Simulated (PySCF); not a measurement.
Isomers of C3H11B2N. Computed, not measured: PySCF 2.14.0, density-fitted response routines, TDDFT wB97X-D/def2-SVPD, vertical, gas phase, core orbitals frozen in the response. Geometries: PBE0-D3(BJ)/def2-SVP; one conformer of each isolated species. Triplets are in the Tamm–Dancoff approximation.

A. `CBNB(C)C`
B. `B(CBC)NC`
C. `BCBN(C)C`
D. `BNBC(C)C`

Lowest singlet levels (six at most, fewer where fewer were computed) with oscillator strengths:

1. 6.20 eV (f 0.003); 6.59 eV (f 0.000); 7.42 eV (f 0.436); 7.66 eV (f 0.038); 8.14 eV (f 0.001); 8.26 eV (f 0.028); T1 5.77 eV
2. 5.61 eV (f 0.117); 5.87 eV (f 0.002); 6.26 eV (f 0.048); 7.13 eV (f 0.015); 7.15 eV (f 0.079); 7.79 eV (f 0.043); T1 4.73 eV
3. 5.92 eV (f 0.060); 6.23 eV (f 0.027); 6.81 eV (f 0.041); 7.21 eV (f 0.024); 7.36 eV (f 0.118); 8.04 eV (f 0.001); T1 5.23 eV
4. 6.76 eV (f 0.000); 6.93 eV (f 0.000); 7.29 eV (f 0.396); 7.93 eV (f 0.016); 8.26 eV (f 0.017); 8.28 eV (f 0.049); T1 6.32 eV

**Question.** Match each spectrum to its molecule.

**Answer.** 1 = D, 2 = C, 3 = B, 4 = A.
- A: S1 at 6.76 eV, HOMO→LUMO (72%), HOMO-2→LUMO (19%); Löwdin shares by element: HOMO carbon 42% or more, boron 20% or more, nitrogen 7% (atoms not listed hold the other 31%); LUMO boron 49%, nitrogen 14%, carbon 8% or more (atoms not listed hold the other 29%); HOMO -10.47 and LUMO 1.36 eV.
- B: S1 at 5.92 eV, HOMO→LUMO (46%), HOMO-1→LUMO (45%); Löwdin shares by element: HOMO nitrogen 45%, carbon 21% or more, boron 9% or more (atoms not listed hold the other 24%); LUMO boron 47%, carbon 25% or more (atoms not listed hold the other 28%); HOMO -9.46 and LUMO 1.08 eV.
- C: S1 at 5.61 eV, HOMO→LUMO (68%), HOMO-1→LUMO (22%); Löwdin shares by element: HOMO nitrogen 47%, carbon 17% or more, boron 10% or more (atoms not listed hold the other 25%); LUMO boron 52%, carbon 16% or more, hydrogen 8% or more (atoms not listed hold the other 24%); HOMO -9.22 and LUMO 0.63 eV.
- D: S1 at 6.20 eV, HOMO→LUMO (83%); Löwdin shares by element: HOMO carbon 43%, boron 23% or more (atoms not listed hold the other 34%); LUMO boron 58%, nitrogen 15%, hydrogen 7% or more (atoms not listed hold the other 20%); HOMO -10.15 and LUMO 0.88 eV.

Time and hardware: 4 timed runs behind this (TDDFT wB97X-D/def2-SVPD; inputs of 17 atoms) took 1.7 to 3.5 min of wall time each, on one thread of Arm Neoverse V1 or Arm Neoverse V2. The hosts were shared with other jobs, which can slow a run.
